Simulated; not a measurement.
Input (wB97M-V/def2-TZVPD):

Input:
```yaml
crystal:
  periodic: [false, false, false]
  atoms:
    - {symbol: La, position_ang: [0.00000000, 0.00000000, 0.00000000]}
basis:
  gaussian:
    orbitals: def2-TZVPD
hamiltonian:
  xc: {name: wB97M-V}
total_charge: -1
magnetization: {spin_polarized: true, initial_magnetization: 2}
scf: {lower_state_search: full}
```

Output:

```
Functional definition: wB97M-V
integrals: 0.05 GiB planned
341 factors; their error is unknown
integrals: 0.08 GiB planned
96 factors; integrals over basis functions are off by at most 5.2e-5 eV
mean field: 0.36 GiB planned
mean field evaluation 1: about -849.8809 eV, gradient 9.0e0 eV
mean field evaluation 2: about -851.0552 eV, gradient 1.6e1 eV
mean field evaluation 4: about -853.9706 eV, gradient 2.9e0 eV
mean field evaluation 8: about -854.1840 eV, gradient 2.9e-1 eV
mean field evaluation 16: about -854.3043 eV, gradient 5.0e-2 eV
mean field evaluation 32: about -852.3486 eV, gradient 7.3e-1 eV
mean field evaluation 64: about -854.2752 eV, gradient 3.7e-1 eV
mean field evaluation 96: about -852.8957 eV, gradient 6.2e0 eV
mean field evaluation 128: about -854.3049 eV, gradient 8.2e-3 eV
mean field evaluation 160: about -854.3049 eV, gradient 1.2e-2 eV
mean field evaluation 192: about -854.3050 eV, gradient 1.1e-2 eV
mean field evaluation 224: about -854.3050 eV, gradient 2.6e-6 eV
mean field evaluation 256: about -825.4332 eV, gradient 1.5e1 eV
mean field evaluation 288: about -853.9001 eV, gradient 8.5e-2 eV
mean field evaluation 320: about -853.7631 eV, gradient 2.3e0 eV
mean field evaluation 352: about -854.2855 eV, gradient 1.7e-1 eV
mean field evaluation 384: about -853.9194 eV, gradient 5.7e-3 eV
mean field -854.30495462 eV, -31.3951280135 hartree, gradient 4.1e-6 eV, S^2 2.003589; 12 other end points of the search recorded, 0 dependent functions left out
reference -854.30497433 eV, -31.3951287378 hartree; 7, 5 occupied and 36, 38 virtual orbitals, 341 factors
Total energy: -854.30497433 eV, -31.3951287378 hartree
```
